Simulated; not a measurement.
A set of 12 reactions (ligand exchange), with CCSD(T)/CBS values in kJ/mol:

```csv
reaction,ΔE
`FB[SiH3]` + `CC(F)S` → `CC(F)S[SiH3]` + `BF`,-78.4
`[OH][SnH2][F]` + H₂S → `[F][SnH2][SH]` + H₂O,-39.8
`C=N[SiH2]S` + CH₃OH → `CO[SiH2]S` + `C=N`,-55.0
`NB(S)Cl` + NH₃ → `NB(N)S` + HCl,3.4
`OC[SiH2]CCl` + NH₃ → `N[SiH2]CO` + `CCl`,-55.8
`N[SiH2][SiH](O)S` + H–F → `N[SiH2][SiH](O)F` + H₂S,-75.0
`CBC[SiH2]O` + H₂S → `CBS` + `C[SiH2]O`,-76.1
`[BH2][AlH][OH]` + `O[SiH3]` → `[BH2][AlH][O][SiH3]` + H₂O,-25.5
`C#CBP` + `PS` → `PBSP` + `C#C`,-34.5
`C=C[SiH](F)OC` + H₂S → `CO[SiH](F)S` + `C=C`,-54.2
`B[CH2][AlH][OH]` + H₂S → `[OH][AlH][SH]` + `BC`,-76.7
`O[SiH2][SiH](O)Cl` + H₂S → `O[SiH2][SiH](O)S` + HCl,36.3
```

Isolated molecules relaxed with PBE0-D4/def2-TZVP; ΔE leaves out vibrations. CCSD(T)/CBS is the MP2 limit (def2-TZVPP, def2-QZVPP) plus CCSD(T) − MP2 in def2-TZVPP, frozen cores. This one scheme is used for every species. DFT in def2-TZVPP. B3LYP here is the variant with VWN-RPA as its local correlation; programs differ in this. def2 core potentials past Kr. For Sn outer-core shells are correlated without core-valence functions, which leaves a few kJ/mol of doubt a bond. One conformer a species, not always the lowest.

(1) Give the mean, mean absolute and largest difference (level minus CCSD(T)/CBS, kJ/mol) for: PBE-D4, r2SCAN-D4, PBE0-D4, B3LYP-D4, ωB97X-V, PBE0, B3LYP, HF/def2-TZVPP, SCS-MP2/def2-TZVPP, CCSD/def2-TZVPP, CCSD(T)/def2-TZVPP, HF/def2-QZVPP, MP2/def2-QZVPP, SCS-MP2/def2-QZVPP. (An estimate is asked.)

The largest T1 diagnostic in the set is 0.017, for `C#CBP` (customary mark 0.02).

CCSD(T)/CBS is a level of theory with its own doubt, and the functionals carry their triple-zeta basis error, so these figures describe this set and don't rank the functionals.

Answers

(1) Computed: 
| level | mean | mean absolute | largest |
| --- | --- | --- | --- |
| PBE-D4 | 3.2 | 5.6 | 10.6 |
| r2SCAN-D4 | 0.7 | 2.7 | 7.9 |
| PBE0-D4 | 1.4 | 3.6 | 8.1 |
| B3LYP-D4 | 0.7 | 2.2 | 8.0 |
| ωB97X-V | 0.7 | 2.7 | -6.6 |
| PBE0 | 1.2 | 4.0 | 10.7 |
| B3LYP | 0.4 | 6.3 | -15.3 |
| HF/def2-TZVPP | -3.7 | 9.2 | -24.7 |
| SCS-MP2/def2-TZVPP | -0.6 | 2.7 | 6.3 |
| CCSD/def2-TZVPP | 0.0 | 3.0 | -7.9 |
| CCSD(T)/def2-TZVPP | 0.5 | 1.9 | 4.1 |
| HF/def2-QZVPP | -3.7 | 9.7 | -26.8 |
| MP2/def2-QZVPP | -0.9 | 2.5 | -10.4 |
| SCS-MP2/def2-QZVPP | -0.9 | 2.4 | -6.6 |

Wall-clock times of runs on species here (2 to 14 atoms): PBE-D4/def2-TZVPP single point (40 runs), 0.2 to 7 s each on 2 to 4 threads, plus one NVIDIA H100 GPU for one of the runs; r2SCAN-D4/def2-TZVPP single point (40 runs), 0.45 to 10 s each on 2 to 4 threads, plus one NVIDIA H100 GPU for one of the runs; CCSD(T)/def2-TZVPP single point (40 runs), 0.25 s to 7.9 min each on 2 to 4 threads, plus one NVIDIA H100 GPU for 5 of the runs; PBE0-D4/def2-TZVP vibrational analysis (34 runs), 0.8 s to 4.3 min each on 2 to 4 threads, plus one NVIDIA H100 GPU for one of the runs. They ran on various AMD EPYC, Arm Neoverse and Intel Xeon processors (where recorded). Some hosts and some GPUs were shared, and the program was a development build.
